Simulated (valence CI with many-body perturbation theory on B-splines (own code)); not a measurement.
## Which ion has this spectrum?

A relativistic CI+MBPT calculation for an atom or ion with 33 electrons gives these levels (Ry):

```csv
J,Parity,E,g
3/2,odd,0.000,1.33
3/2,even,21.665,0.78
5/2,even,34.636,1.19
5/2,odd,57.697,0.84
7/2,odd,61.881,1.13
3/2,odd,65.315,1.45
5/2,odd,65.966,1.18
1/2,odd,66.862,0.64
5/2,even,80.779,1.45
1/2,even,82.769,2.00
3/2,even,82.876,1.18
5/2,even,86.787,0.96
3/2,even,86.932,0.88
1/2,even,86.938,0.19
```

The energies are calculated, and their last digits are not significant.

Which is it?
A. Cn79+
B. Rg78+
C. Hs75+
D. Fl81+

B. Rg78+, ground level (4s^2 4p1/2^2 4p3/2) J=3/2.

Run time: the calculation behind this took 4.2 min (wall time) on one thread of Arm Neoverse V1. The host was shared, so the time is rough.
